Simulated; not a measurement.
The same group exchange along the group F, Cl, Br, I.

Program: an electronic-structure code. Geometries: PBE0-D4/def2-TZVP. ΔE: electronic, gas phase. CCSD(T)/CBS is the MP2 limit (def2-TZVPP, def2-QZVPP) plus CCSD(T) − MP2 in def2-TZVPP, frozen cores. This one scheme is used for every species. Elements past krypton have def2 core potentials. For Br, I, Sn outer-core shells are correlated without core-valence functions, which leaves a few kJ/mol of doubt a bond. Scalar relativity is left out up to krypton. One conformer a species, not always the lowest.

**Question.** Order these by ΔE at CCSD(T)/CBS, lowest first. (An estimate is asked.)
A. `[F][SnH3]` + `COC=N` → `CO[C](=N)[SnH3]` + H–F
B. `[Br][SnH3]` + `COC=N` → `CO[C](=N)[SnH3]` + HBr
C. `[Cl][SnH3]` + `COC=N` → `CO[C](=N)[SnH3]` + HCl
D. `[SnH3][I]` + `COC=N` → `CO[C](=N)[SnH3]` + HI

**Answer.** A (+85.6 kJ/mol), C (+125.7 kJ/mol), B (+141.9 kJ/mol), D (+151.7 kJ/mol).

Largest T1 diagnostic: 0.014, for `CO[C](=N)[SnH3]`.

Wall times of runs on species here: PBE0-D4/def2-TZVP vibrational analysis (9 runs), 1.2 to 98 s each. They ran on 2 to 4 threads of AMD EPYC 7R13 or Arm Neoverse V1 (where recorded). Some shared hosts; development build.
